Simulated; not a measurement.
The same path of ClGeH3 + H2 (7 atoms, charge 0, multiplicity 1) was run twice with different band settings. Lost on the way: Ge1–Cl2, H6–H7. Made: Ge1–H6, Cl2–H7.

The calculation used RKS B3LYP-D4/def2-SVP.

Relaxed end points:

```xyz
7
Properties=species:S:1:pos:R:3
Ge 0.488 0.000 -0.119
Cl 0.408 0.000 2.064
H 1.974 0.000 -0.517
H -0.224 1.271 -0.610
H -0.224 -1.271 -0.610
H -3.167 0.000 1.286
H -2.506 0.000 1.663
```

```xyz
7
Properties=species:S:1:pos:R:3
Ge -0.319 0.000 -0.559
Cl -0.380 0.000 3.460
H 0.938 0.000 0.325
H -0.349 1.260 -1.443
H -0.349 -1.260 -1.443
H -1.576 0.000 0.341
H -1.217 0.000 2.476
```

Common settings: movable images 5; climbing image yes; optimiser quadratic models (default); start path through a guess of the saddle point; force threshold 0.05 eV/Å; iteration limit 60; end points relaxed.

| run | spring |
| --- | --- |
| 1 | 5.0 eV/Å² |
| 2 | 20.0 eV/Å² |

What does each run give, and how far can it be trusted?

Run 1: converged after 12 iterations, highest image 2.265 eV above the first end. Neighbouring images differ by up to 1.5 eV, so the band resolves the path poorly. A vibrational analysis at the climbing image gives 2 clearly imaginary modes (1190i, 118i cm⁻¹): a point of higher order. A lower path may pass nearby, or the ends, which weren't checked, may share the extra mode.
Run 2: converged after 12 iterations, highest image 2.265 eV above the first end. Neighbouring images differ by up to 1.5 eV, so the band resolves the path poorly. Another band between the same ends (5 images) ends at a top of the same energy, where a vibrational analysis finds 2 clearly imaginary modes.
The orbitals stay closed-shell, which can raise the energy where a bond breaks towards radicals; this wasn't checked here.

Wall time of the runs: B3LYP-D4/def2-SVP relaxation (2 runs, 7 atoms), 26 to 30 s each; B3LYP-D4/def2-SVP vibrational analysis, 45 s; B3LYP-D4/def2-SVP path search (2 runs, 7 atoms), 2.5 min each. They ran on one thread of Arm Neoverse V1. Launch command: `dft run input.yaml --threads 1 --pin off --max-ram 2048MiB --backend cpu --events-out ev --progress --plain --runs-dir out`. Each time covers all that its run computed. The hosts were shared, so the times are rough. The program was a development build.
